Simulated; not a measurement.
Results of a calculation; reference values are marked as such.
Neutral indium, configuration [Kr] 4d10 5s2 6p1 (not the ground configuration). Level of theory: scalar-relativistic Kohn-Sham, LDA (Slater exchange, Perdew-Zunger correlation), spin-polarised, spherical densities, point nucleus; open shells are filled with parallel spins first (spin-orbit coupling, left out, can overturn this in heavy ions) (a radial shooting solver on a logarithmic mesh with Libxc functionals).

Unscreened Slater integrals over Kohn-Sham orbitals (cm^-1). They are taken over the spin-up orbitals. Empty in this configuration: 5p.

integral    value
F0(6p,6p)   19855
F2(6p,6p)   11077
F0(6p,5s)   25639
G1(6p,5s)  2185.1
F0(6p,4d)   26467
F2(6p,4d)  1942.6
G1(6p,4d)  594.00
G3(6p,4d)  521.23
F0(6p,4p)   26608
F2(6p,4p)  1438.3
G0(6p,4p)  243.31
G2(6p,4p)  309.72
F0(6p,5p)   25103
F2(6p,5p)  5182.1
G0(6p,5p)  1264.8
G2(6p,5p)  1586.6
F0(5s,5s)   79931
F0(5s,4d)   98222
G2(5s,4d)   14495
F0(5s,4p)  101120
G1(5s,4p)  6118.1
F0(5s,5p)   68750
G1(5s,5p)   43314
F0(4d,4d)  168880
F2(4d,4d)   83649
F4(4d,4d)   54657
F0(4d,4p)  187900
F2(4d,4p)   92779
G1(4d,4p)  117260
G3(4d,4p)   71716
F0(4d,5p)   78426
F2(4d,5p)   19668
G1(4d,5p)  7451.9
G3(4d,5p)  6205.0
F0(4p,4p)  214290
F2(4p,4p)  112020
F0(4p,5p)   79940
F2(4p,5p)   14787
G0(4p,5p)  2697.5
G2(4p,5p)  3379.1
F0(5p,5p)   61489
F2(5p,5p)   32384

Derived for the open shells (J is the average intra-shell exchange parameter used in DFT+U). 6p: J = F2/5 = 2215 cm^-1.

Run time: the calculation behind this needed 0.31 s on one thread (processor not recorded).
